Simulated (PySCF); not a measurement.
Intended: C6H7, charge +1, singlet, at a GFN2-xTB geometry (a state made from the parent by changing its charge), HF/3-21G in PySCF.

PySCF was given this input:
```python
from pyscf import gto, scf

mol = gto.Mole()
mol.atom = '''
    C    -0.789873   -1.141590    0.061111
    C     0.560465   -1.293670    0.225611
    C     1.400359   -0.175516    0.172869
    C     0.895398    1.111198   -0.045890
    C    -0.450240    1.297022   -0.214199
    C    -1.376177    0.172485   -0.169884
    H    -1.450613   -1.996343    0.099420
    H     0.986287   -2.271178    0.396334
    H     2.465457   -0.309012    0.304351
    H     1.574218    1.950253   -0.080250
    H    -0.854305    2.285233   -0.383953
    H    -2.169519    0.366911    0.573583
    H    -1.991117    0.154568   -1.087197
'''
mol.basis = '3-21g'
mol.charge = 1
mol.spin = 0
mol.verbose = 4
mol.unit = 'Bohr'
mol.build()

mf = scf.RHF(mol)
mf.kernel()
```

It wrote (shortened):

```
PySCF version 2.14.0

[INPUT] verbose = 4
[INPUT] num. atoms = 13
[INPUT] num. electrons = 42
[INPUT] charge = 1
[INPUT] spin (= nelec alpha-beta = 2S) = 0
[INPUT] symmetry False subgroup None
[INPUT] Mole.unit = Bohr
[INPUT] Symbol           X                Y                Z      unit          X                Y                Z       unit  Magmom
[INPUT]  1 C     -0.417982791121  -0.604103412214   0.032338548537 AA   -0.789873000000  -1.141590000000   0.061111000000 Bohr   0.0
[INPUT]  2 C      0.296585305518  -0.684580682451   0.119388199733 AA    0.560465000000  -1.293670000000   0.225611000000 Bohr   0.0
[INPUT]  3 C      0.741038069907  -0.092879067352   0.091478335275 AA    1.400359000000  -0.175516000000   0.172869000000 Bohr   0.0
[INPUT]  4 C      0.473824216303   0.588020658420  -0.024283942209 AA    0.895398000000   1.111198000000  -0.045890000000 Bohr   0.0
[INPUT]  5 C     -0.238256747445   0.686354484462  -0.113349229402 AA   -0.450240000000   1.297022000000  -0.214199000000 Bohr   0.0
[INPUT]  6 C     -0.728241506592   0.091275131226  -0.089898741300 AA   -1.376177000000   0.172485000000  -0.169884000000 Bohr   0.0
[INPUT]  7 H     -0.767631341464  -1.056419220780   0.052610798310 AA   -1.450613000000  -1.996343000000   0.099420000000 Bohr   0.0
[INPUT]  8 H      0.521920603827  -1.201855639543   0.209730920713 AA    0.986287000000  -2.271178000000   0.396334000000 Bohr   0.0
[INPUT]  9 H      1.304663658903  -0.163522108301   0.161055613321 AA    2.465457000000  -0.309012000000   0.304351000000 Bohr   0.0
[INPUT] 10 H      0.833040290620   1.032029443128  -0.042466471176 AA    1.574218000000   1.950253000000  -0.080250000000 Bohr   0.0
[INPUT] 11 H     -0.452078737175   1.209293225242  -0.203179177664 AA   -0.854305000000   2.285233000000  -0.383953000000 Bohr   0.0
[INPUT] 12 H     -1.148060013458   0.194160939636   0.303527052171 AA   -2.169519000000   0.366911000000   0.573583000000 Bohr   0.0
[INPUT] 13 H     -1.053653740675   0.081793863137  -0.575319876181 AA   -1.991117000000   0.154568000000  -1.087197000000 Bohr   0.0

nuclear repulsion = 400.884252423643
number of shells = 44
number of NR pGTOs = 111
number of NR cGTOs = 68
basis = 3-21g
ecp = {}

******** <class 'pyscf.scf.hf.RHF'> ********
method = RHF
initial guess = minao
damping factor = 0
level_shift factor = 0
DIIS = <class 'pyscf.scf.diis.CDIIS'>
diis_start_cycle = 1
diis_space = 8
diis_damp = 0
SCF conv_tol = 1e-09
SCF conv_tol_grad = None
SCF max_cycles = 50
direct_scf = True
direct_scf_tol = 1e-13
Set gradient conv threshold to 3.16228e-05
Initial guess from minao.
init E= -250.581601326559
  HOMO = -0.60623142984473  LUMO = -0.284226801903799  gap/eV = 8.76219
cycle= 1 E= -214.985070830093  delta_E= 35.6  |g|= 1.39  |ddm|=  172
  HOMO = -0.420621994306558  LUMO = 0.0473992511554897  gap/eV = 12.73551
cycle= 2 E= -215.284841319627  delta_E= -0.3  |g|= 0.525  |ddm|= 84.5
  HOMO = -0.616664892321608  LUMO = -0.00973623215109676  gap/eV = 16.51537
cycle= 3 E= -215.331531963554  delta_E= -0.0467  |g|= 0.0473  |ddm|= 18.3
  HOMO = -0.607332662488207  LUMO = -0.00117846819509815  gap/eV = 16.49430
cycle= 4 E= -215.332153322882  delta_E= -0.000621  |g|= 0.00921  |ddm|= 3.77
  HOMO = -0.607358897572984  LUMO = -0.00126044702982853  gap/eV = 16.49278
cycle= 5 E= -215.332175613142  delta_E= -2.23e-05  |g|= 0.00254  |ddm|= 1.08
  HOMO = -0.60763197103478  LUMO = -0.00158088353648722  gap/eV = 16.49149
cycle= 6 E= -215.332178496417  delta_E= -2.88e-06  |g|= 0.000498  |ddm|= 0.123
  HOMO = -0.607624647855202  LUMO = -0.00152458723792392  gap/eV = 16.49282
cycle= 7 E= -215.332178640478  delta_E= -1.44e-07  |g|= 8.48e-05  |ddm|= 0.0891
  HOMO = -0.607628008890285  LUMO = -0.00152923068215394  gap/eV = 16.49279
cycle= 8 E= -215.332178644774  delta_E= -4.3e-09  |g|= 1.61e-05  |ddm|= 0.0169
  HOMO = -0.607627162588569  LUMO = -0.00152812459354124  gap/eV = 16.49279
cycle= 9 E= -215.33217864495  delta_E= -1.76e-10  |g|= 3.15e-06  |ddm|= 0.00357
  HOMO = -0.607626640803008  LUMO = -0.00152762573859455  gap/eV = 16.49279
Extra cycle  E= -215.332178644957  delta_E= -7.16e-12  |g|= 1.21e-06  |ddm|= 0.00023
converged SCF energy = -215.332178644957
```

**Question.** Diagnose this run.

**Answer.** unit='Bohr' was typed over coordinates in ångström. The run ends without an error, but with the wrong result: -215.33218 Eh against -229.72017 Eh for the correct input (14.39 Eh). Signs: nuclear repulsion 400.88 Eh in place of 212.14 Eh. Mend: drop the unit.
```diff
 mol.spin = 0
-mol.unit = 'Bohr'
 mol.build()
```
